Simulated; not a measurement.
The potassium ion K9+, configuration [Ne].

All-electron calculation, Dirac Kohn-Sham, PW91, spin-unpolarised, spherical densities, finite nucleus; Fermi nuclear charge, rms radius 3.4349 fm. Program: a radial shooting solver on a logarithmic mesh with Libxc functionals.

Energy parts (hartree):
total: -573.83832
kinetic: 578.13541
electron-nucleus: -1286.73766
Hartree: 163.22488
exchange-correlation: -28.46095

Orbitals (lengths in bohr, moments of r in powers of bohr):
orbital  occ.  eigenvalue (hartree)      <r^4>     <r^2>  small-component weight
1s1/2       2             -137.0673  0.0002006  0.008824                4.60e-03
2s1/2       2             -20.06882    0.05235    0.1727                7.76e-04
2p1/2       2             -17.51481    0.04271    0.1443                7.56e-04
2p3/2       4             -17.40443    0.04369    0.1462                7.50e-04
3s1/2       0              -6.82930      2.056     1.180                2.31e-04
3p1/2       0              -6.12223      2.271     1.220                2.16e-04
3p3/2       0              -6.10120      2.301     1.228                2.15e-04
3d3/2       0              -5.13571      2.189     1.146                1.70e-04
3d5/2       0              -5.13297      2.195     1.148                1.70e-04

The highest occupied level is 2p3/2 at -473.60 eV. The electron density at the nucleus is 5159 e/bohr^3.

Timing: the calculation behind this needed 0.04 s of wall time on one thread (processor not recorded).
